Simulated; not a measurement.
Consider the ligand exchange at the Al–S bond: `CC(C)[S][Al]([CH3])[CH3]` + H–F → `[CH3][Al]([CH3])[F]` + `CC(C)S`.

Calculated with an electronic-structure code (gas phase, PBE0-D4/def2-TZVP geometries, no zero-point term in ΔE). CCSD(T)/CBS is the MP2 limit (def2-TZVPP, def2-QZVPP) plus CCSD(T) − MP2 in def2-TZVPP, frozen cores. This one scheme is used for every species. Functionals use def2-TZVPP. B3LYP here is the variant with VWN-RPA as its local correlation; programs differ in this. One conformer a species, not always the lowest.

```tsv
level	ΔE (kJ/mol)	difference from CCSD(T)/CBS
revPBE-D4	-67.5	8.4
r2SCAN-D4	-80.6	-4.7
PBE0-D4	-70.4	5.5
B3LYP-D4	-83.0	-7.1
r2SCANh-D4	-79.5	-3.6
B2PLYP	-90.5	-14.6
PBE-QIDH	-75.8	0.1
BLYP	-101.8	-25.9
r2SCAN	-84.1	-8.2
LC-ωPBE	-88.6	-12.7
HF/def2-TZVPP	-101.6	-25.7
SCS-MP2/def2-TZVPP	-81.9	-6.0
CCSD/def2-TZVPP	-83.1	-7.2
HF/def2-QZVPP	-104.2	-28.3
MP2/def2-QZVPP	-73.2	2.7
MP2/CBS(def2)	-71.5	4.4
CCSD(T)/CBS	-75.9	0
```

Largest T1 diagnostic among the species: 0.011.

From BLYP to BHLYP (50 % exact exchange), in def2-TZVPP and without D4, ΔE moves by +3.3 kJ/mol. The D4 term adds +15.3 kJ/mol with B3LYP and +9.3 kJ/mol with PBE0; it sums over pairs of atoms, weighted by their polarisabilities, and B3LYP, whose exchange is more repulsive, gets the larger term.

CCSD(T)/CBS has its own doubt, a few kJ/mol and more with outer-core shells, so smaller differences from it don't rank the levels.

Wall-clock times of runs on species here (2 to 12 atoms): CCSD(T)/def2-QZVPP single point, 0.75 s on 2 threads; PBE0-D4/def2-TZVP vibrational analysis (3 runs), 1.2 s to 2.5 min each on 2 to 4 threads. The processor wasn't recorded. The program was a development build.
